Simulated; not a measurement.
One change: `[SiH3]N[SiH]1CO1` becomes `SS[SiH]1CO1`.

PBE0-D4/def2-TZVP geometries, multiplicity 1. Each molecule was computed in one conformer, which needn't be the lowest.

```csv
property,`[SiH3]N[SiH]1CO1`
HOMO–LUMO gap (ωB97M-V/def2-TZVPP) / eV,11.07
HOMO energy (B3LYP/def2-TZVPP) / eV,-6.96
LUMO energy (PBE0/def2-TZVPP) / eV,0.05
size of the dipole moment (B3LYP/def2-TZVPP) / D,2.10
HOMO–LUMO gap (PBE0/def2-TZVPP) / eV,7.24
LUMO energy (B3LYP/def2-TZVPP) / eV,-0.18
```

Task: Give the same properties after the change, and the shifts. (An estimate is asked.)

Result: The calculation gave: 
```csv
property,`SS[SiH]1CO1`,shift
HOMO–LUMO gap (ωB97M-V/def2-TZVPP) / eV,10.08,-0.99
HOMO energy (B3LYP/def2-TZVPP) / eV,-7.12,-0.16
LUMO energy (PBE0/def2-TZVPP) / eV,-1.49,-1.54
size of the dipole moment (B3LYP/def2-TZVPP) / D,0.76,-1.34
HOMO–LUMO gap (PBE0/def2-TZVPP) / eV,5.87,-1.37
LUMO energy (B3LYP/def2-TZVPP) / eV,-1.70,-1.52
```

With PBE0 the HOMO falls by 0.17 eV and the LUMO falls by 1.54 eV, so the gap narrows by about 1.37 eV. PBE moves the HOMO by -0.26 eV and ωB97M-V by -0.05 eV. Dipoles are sizes alone; their direction can turn.

B3LYP here is the variant with VWN-RPA as its local correlation; programs differ in this.

Positive LUMOs are unbound, so they and the gaps depend on the basis.

Wall times of runs on species here (9 to 12 atoms): PBE0-D4/def2-TZVPP single point (2 runs), 2.9 to 4.3 s each; B97M-V/def2-TZVPP single point, 12 s; wB97M-V/def2-TZVPP single point (2 runs), 11 to 15 s each; PBE0-D4/def2-TZVP relaxation (2 runs), 43 to 49 s each; PBE0-D4/def2-TZVP vibrational analysis, 2.8 min. They ran on 4 threads of Arm Neoverse V2 (where recorded). Some hosts were shared, and the program was a development build.
